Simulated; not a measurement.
C3H2O, SMILES `C#C[C]O` (charge 0, multiplicity 3).

Z-matrix (Å, degrees):
```
C
C 1 1.2519
C 1 1.3028 2 170.61
O 3 1.3200 1 138.99 2 153.57
H 4 0.9629 3 109.91 1 179.25
H 2 1.0668 1 159.90 3 120.20
```
Charge 0, spin multiplicity 3.

Give the CASSCF energy and the corrected energy for frozen-core SC-NEVPT2@CASSCF(2e,2o)/cc-pVTZ // PBE0-D3(BJ)/def2-TZVP.


CASSCF energy: -189.5083 Ha
corrected energy: -190.1776 Ha
